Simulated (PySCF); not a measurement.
Predicted microwave data (PBE0/pcSseg-1 in PySCF (dipole) on a GFN2-xTB geometry, gas phase) for one isomer of C5H13FSi:

| Quantity | Value |
| --- | --- |
| Rotational constants | A = 2853, B = 1143, C = 919.5 MHz |
| Dipole components | \|μa\| = 1.08 D, \|μb\| = 0.39 D, \|μc\| = 1.49 D |
| Inertial defect | -69.89 u·Å² |
| κ | -0.77 |

Task: Which candidate fits, each taken in the one conformer that was computed?
A. `[CH3:1][SiH2:2][CH2:3][CH2:4][C@H:5]([CH3:6])[F:7]` with C1–Si2–C3–C4 178°, Si2–C3–C4–C5 -179°, C3–C4–C5–C6 -177°
B. `[CH3:1][CH:2]([CH3:3])[C@H:4]([F:5])[CH2:6][SiH3:7]` with C1–C2–C4–F5 179°, C2–C4–C6–Si7 57°
C. `[CH3:1][CH2:2][CH2:3][C@@H:4]([SiH3:5])[CH2:6][F:7]` with C1–C2–C3–C4 -174°, C2–C3–C4–Si5 164°, C3–C4–C6–F7 -69°
D. `[CH3:1][CH2:2][CH2:3][Si@H:4]([F:5])[CH2:6][CH3:7]` with C1–C2–C3–Si4 178°, C2–C3–Si4–F5 -59°, C3–Si4–C6–C7 -68°
E. `[CH3:1][CH2:2][SiH:3]([CH2:4][CH3:5])[CH2:6][F:7]` with C1–C2–Si3–C4 -61°, C2–Si3–C4–C5 179°, C2–Si3–C6–F7 -174°

Result: C. It is CCC[C@@H]([SiH3])CF, an asymmetric top, point group C1. The candidates at the same level (rigid rotor, commonest isotopes):

```
              SMILES  A (MHz)  B (MHz)  C (MHz)  μa (D)  μb (D)  μc (D)  Δ (u·Å²)  point group                        rotor
 CCC[C@@H]([SiH3])CF     2853     1143    919.5    1.08    0.39    1.49    -69.89           C1               asymmetric top
CC(C)[C@H](F)C[SiH3]     2909     1383     1136    0.54    1.42    0.93    -94.48           C1               asymmetric top
      CCC[Si@H](F)CC     3154     1050    842.7    0.12    1.92    0.10    -41.86           C1               asymmetric top
       CC[SiH](CC)CF     2551     1326    938.4    1.94    0.06    0.94    -40.64           C1               asymmetric top
  C[SiH2]CC[C@H](C)F     5567    750.3    695.4    0.19    1.04    1.02    -37.55           C1  near-prolate asymmetric top
```

`CC(C)[C@H](F)C[SiH3]` has C 24 % too high; `CC[SiH](CC)CF` has B 16 % too high; `C[SiH2]CC[C@H](C)F` has A 95 % too high; `CCC[Si@H](F)CC` has A 11 % too high. No structure here is proved a minimum.

Timing: 5 timed runs behind this (PBE0/pcSseg-1 NMR shielding; inputs of 20 atoms) needed 42 to 71 s of wall time each (median 56 s), on one thread of Arm Neoverse N1 or Arm Neoverse V1. The hosts were shared with other jobs, which can slow a run.
